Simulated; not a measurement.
CH₃NOSn (`O=C=[N][SnH3]`), relaxed with RKS PBE-D4/def2-SVP in the Gaussian-basis code of the program from a rough embedded geometry. The force threshold is 0.03 eV/Å; the program also tests the step.

Charge 0, multiplicity 1. Sn: def2 effective core potential.

Start:

```xyz
7

O     2.264   -1.972    0.112
C     1.475   -1.099   -0.453
N     0.706   -0.220   -1.018
Sn   -0.796    0.598    0.143
H    -0.534    2.391    0.110
H    -2.355    0.282   -0.639
H    -0.759    0.020    1.745
```

```tsv
step	energy (eV)	largest force (eV/Å)	largest move (Å)
1	-10444.4696	6.525	0.000
2	-10445.2248	1.726	0.162
3	-10445.3421	0.464	0.093
4	-10445.3608	0.190	0.057
5	-10445.3730	0.400	0.097
6	-10445.3840	0.290	0.141
7	-10445.3893	0.095	0.086
8	-10445.3898	0.035	0.034
9	-10445.3899	0.003	0.009
```

End:

```xyz
7

O     2.369   -2.027   -0.355
C     1.547   -1.175   -0.431
N     0.737   -0.280   -0.580
Sn   -0.885    0.697    0.213
H    -0.526    2.366    0.011
H    -2.233    0.188   -0.728
H    -1.008    0.230    1.869
```

Run time 7 s (4 threads of an Arm Neoverse V2 on a shared host); peak host memory 0.15 GiB.
